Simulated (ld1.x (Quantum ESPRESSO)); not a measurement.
How hard is this Be ultrasoft potential?

- Element: Be (Z = 4)
- Generator: ld1.x (Quantum ESPRESSO) 7.5
- Type: ultrasoft
- Functional: LDA (PZ)
- Relativity: non-relativistic
- Frozen core: none
- Valence charge: 4
- Reference configuration: 1s2 2s2 2p0
- Partial waves: 1s (bound): rcut 0.75, rcutus 1.05 bohr; 2s (bound): rcut 0.75, rcutus 1.05 bohr; 2p (bound, empty): rcut 4.10, rcutus 4.55 bohr; 2p channel at 3.85 Ry: rcut 4.10, rcutus 4.55 bohr; 3d channel at 0.15 Ry: rcut 3.00, rcutus 3.65 bohr; 3d channel at 2.7 Ry: rcut 3.00, rcutus 3.65 bohr
- Local potential: all-electron potential smoothed inside 1.25 bohr (lloc = -1)
- Core correction: none
- Augmentation charge: PSQ, radius 0.60 bohr

The pseudo-atom Hamiltonian at the reference potential is diagonalised in spherical Bessel functions j_l(qr) that vanish at 20 bohr, with q² up to the cutoff. All-electron valence levels (Ry): 1s -7.7112, 2s -0.4120, 2p -0.1548.

Task: How do the lowest levels (Ry) of each channel move with the cutoff, and are there ghosts?

Result:

```csv
cutoff (Ry),s #1,s #2,s #3,p #1,p #2,p #3,d #1,f #1,f #2,Σ f·Δε (mRy)
8,-6.6794,-0.2340,0.0233,-0.1548,0.0390,0.1368,0.0664,0.1143,0.2440,2419.5
18,-7.5413,-0.2919,0.0170,-1.8096,-0.1548,0.0443,0.0664,0.1143,0.2440,580.0
40,-7.7053,-0.3288,0.0134,-2.3197,-0.1548,0.0441,0.0664,0.1143,0.2440,178.3
60,-7.7108,-0.3706,0.0093,-2.3259,-0.1548,0.0441,0.0664,0.1143,0.2440,83.6
110,-7.7112,-0.4113,0.0053,-2.3260,-0.1548,0.0441,0.0664,0.1143,0.2440,1.5
180,-7.7112,-0.4119,0.0053,-2.3260,-0.1548,0.0441,0.0664,0.1143,0.2440,0.1
400,-7.7112,-0.4120,0.0053,-2.3260,-0.1548,0.0441,0.0664,0.1143,0.2440,0.0
```

Result: ghost state, extra bound levels that the all-electron valence spectrum of the same l lacks: p at -31.6 eV (a true bound ghost makes a file unfit for plane-wave use); 10 mRy is reached at 90 Ry and 1 mRy at 140 Ry.

Test run stopped at test 1 of 9 (negative rho).

The run behind this took 0.84 s of wall time on one thread (processor not recorded).
